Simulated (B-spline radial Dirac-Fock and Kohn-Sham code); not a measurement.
**How the settings move the core levels of Hs⁵⁺**

ΔSCF core binding energies without Breit or QED terms, calculated with a radial atomic solver. Keys: rel is the Hamiltonian (dirac, or spin-free x2c and nr, where L3 and M5 stand for the whole 2p and 3d shells), method is hf or an exchange,correlation pair (spin-unpolarised, also for the hole states), nuc the nuclear model, radius_factor scales its radius, rmax is the box in bohr, h the logarithmic mesh step, order the B-spline order, points the quadrature points per cell, c_factor scales the speed of light, and damp, ndamp, maxit and tol steer the iteration. The run stops when the commutator error falls below 10·tol·max(1, Z/10), or the numerical noise floor, and the energy has settled to about 1e-8 Ha; the virial ratio is −V/T.

Base input:

```json
{"items": [{"Z": 108, "q": 5, "cfg": [[1, 0, 2], [2, 0, 2], [2, 1, 6], [3, 0, 2], [3, 1, 6], [3, 2, 10], [4, 0, 2], [4, 1, 6], [4, 2, 10], [4, 3, 14], [5, 0, 2], [5, 1, 6], [5, 2, 10], [5, 3, 14], [6, 0, 2], [6, 1, 6], [6, 2, 3]], "A": 269, "rrms": 5.9666, "do": "settings", "holes": ["K", "L3", "M5"],
  "settings": [{"rel": "dirac", "method": "hf", "nuc": "fermi", "radius_factor": 1.0, "rmax": 45.0, "h": 0.3, "order": 8, "points": 10, "c_factor": 1.0, "maxit": 60, "damp": 0.5, "ndamp": 3, "tol": 1e-08}]}]}
```

The ground state converged in 10 iterations, with total energy -42832.53488 Ha, virial ratio 1.72911 and highest orbital energy -61.20 eV. ΔSCF binding energies: K (1s) 174416.4 eV, L3 (2p3/2) 25157.2 eV, M5 (3d5/2) 5659.1 eV.

Changes from the base run:

```
                        changed setting  Δ total energy (Ha)   Δ K (eV)  Δ L3 (eV)  Δ M5 (eV)  iterations
rel = "x2c"; nuc = "sphere"; damp = 0.0           +236.72497    -206.49   +2238.32    +153.56          10
nuc = "sphere"; damp = 0.0; tol = 1e-06             +0.21052      -2.11      +0.01       0.00           9
                            rmax = 30.0              0.00000       0.00       0.00       0.00          10
                             damp = 0.0              0.00000       0.00       0.00       0.00          10
                              order = 5             +0.03786      +0.03      +0.04      +0.04          10
                    radius_factor = 0.8                    ?          ?          ?          ?           ?
                         c_factor = 5.0          +5138.81872  -32611.46    -395.07    +174.93          10
```

Question: What does the change radius_factor = 0.8 do?

Answer: The total energy moves by -24.27505 Ha and the binding energies by K +242.01 eV, L3 -1.47 eV, M5 -0.40 eV; the run takes 10 iterations.
